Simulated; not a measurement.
Start from `CO[SiH](Cl)C#N` and change one atom or group to get `CN[SiH](Cl)OC`.

PBE0-D4/def2-TZVP geometries, multiplicity 1. Each molecule was computed in one conformer, which needn't be the lowest.

```
                                        property  `CO[SiH](Cl)C#N`
            HOMO–LUMO gap (PBE0/def2-TZVPP) / eV              8.34
             HOMO–LUMO gap (PBE/def2-TZVPP) / eV              5.80
  size of the dipole moment (PBE/def2-TZVPP) / D              2.88
size of the dipole moment (B3LYP/def2-TZVPP) / D              2.90
               LUMO energy (PBE/def2-TZVPP) / eV             -1.95
           HOMO–LUMO gap (B3LYP/def2-TZVPP) / eV              7.89
```

Question: What does the change do to each property? (An estimate is asked.)

Answer: Computed: 
| property | `CN[SiH](Cl)OC` | shift |
| --- | --- | --- |
| HOMO–LUMO gap (PBE0/def2-TZVPP) / eV | 8.02 | -0.32 |
| HOMO–LUMO gap (PBE/def2-TZVPP) / eV | 5.76 | -0.04 |
| size of the dipole moment (PBE/def2-TZVPP) / D | 1.21 | -1.67 |
| size of the dipole moment (B3LYP/def2-TZVPP) / D | 1.15 | -1.75 |
| LUMO energy (PBE/def2-TZVPP) / eV | -0.02 | 1.93 |
| HOMO–LUMO gap (B3LYP/def2-TZVPP) / eV | 7.51 | -0.38 |

With PBE0 the HOMO rises by 2.15 eV and the LUMO rises by 1.83 eV, so the gap narrows by about 0.32 eV. PBE moves the HOMO by 1.96 eV and ωB97M-V by 2.19 eV. Dipoles are sizes alone; their direction can turn.

B3LYP here is the variant with VWN-RPA as its local correlation; programs differ in this.

Positive LUMOs are unbound, so they and the gaps depend on the basis.

Wall-clock times of runs on species here (10 to 14 atoms): PBE0-D4/def2-TZVPP single point (2 runs), 3 to 3.9 s each on 2 to 4 threads, plus one NVIDIA H100 GPU for one of the runs; PBE0-D4/def2-TZVP vibrational analysis, 3 min on 4 threads. They ran on AMD EPYC 7R13 or Arm Neoverse V1. The hosts and some GPUs were shared, so the times are rough. The program was a development build.
